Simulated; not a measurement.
One change: `FC1(Br)C[SiH2]1` becomes `FC1(F)C[SiH2]1`.

PBE0-D4/def2-TZVP geometries, multiplicity 1.

Scalar relativity is left out up to krypton.

```csv
property,`FC1(Br)C[SiH2]1`
HOMO–LUMO gap (B3LYP/def2-TZVPP) / eV,6.00
LUMO energy (PBE0/def2-TZVPP) / eV,-0.77
size of the dipole moment (B3LYP/def2-TZVPP) / D,2.53
size of the dipole moment (PBE/def2-TZVPP) / D,2.29
LUMO energy (B3LYP/def2-TZVPP) / eV,-1.00
HOMO energy (PBE0/def2-TZVPP) / eV,-7.21
```

Q: Give the same properties after the change, and the shifts. (An estimate is asked.)

A: the program gave:
```json
{"property": "HOMO–LUMO gap (B3LYP/def2-TZVPP) / eV", "`FC1(F)C[SiH2]1`": "6.58", "shift": "0.58"}
{"property": "LUMO energy (PBE0/def2-TZVPP) / eV", "`FC1(F)C[SiH2]1`": "-0.36", "shift": "0.41"}
{"property": "size of the dipole moment (B3LYP/def2-TZVPP) / D", "`FC1(F)C[SiH2]1`": "2.50", "shift": "-0.03"}
{"property": "size of the dipole moment (PBE/def2-TZVPP) / D", "`FC1(F)C[SiH2]1`": "2.19", "shift": "-0.10"}
{"property": "LUMO energy (B3LYP/def2-TZVPP) / eV", "`FC1(F)C[SiH2]1`": "-0.61", "shift": "0.39"}
{"property": "HOMO energy (PBE0/def2-TZVPP) / eV", "`FC1(F)C[SiH2]1`": "-7.38", "shift": "-0.17"}
```

With PBE0 the HOMO falls by 0.17 eV and the LUMO rises by 0.41 eV, so the gap widens by about 0.58 eV. PBE moves the HOMO by -0.07 eV and ωB97M-V by -0.22 eV. Dipoles are sizes alone; their direction can turn.

B3LYP here is the variant with VWN-RPA as its local correlation; programs differ in this.

Spin–orbit coupling is left out; it splits and shifts lone-pair levels of the heavy atoms by tenths of an eV.

Positive LUMOs are unbound, so they and the gaps depend on the basis.

Wall times of runs on species here (9 atoms): PBE0-D4/def2-TZVPP single point (2 runs), 3 to 4.2 s each on 2 to 4 threads; wB97M-V/def2-TZVPP single point (2 runs), 11 to 16 s each on 2 to 4 threads; B97M-V/def2-TZVPP single point, 14 s on 2 threads; PBE0-D4/def2-TZVP relaxation (2 runs), 30 to 39 s each on 2 to 4 threads; PBE0-D4/def2-TZVP vibrational analysis, 3.2 min on 2 threads. The processor was Arm Neoverse V2. The hosts were shared, so the times are rough. The program was a development build.
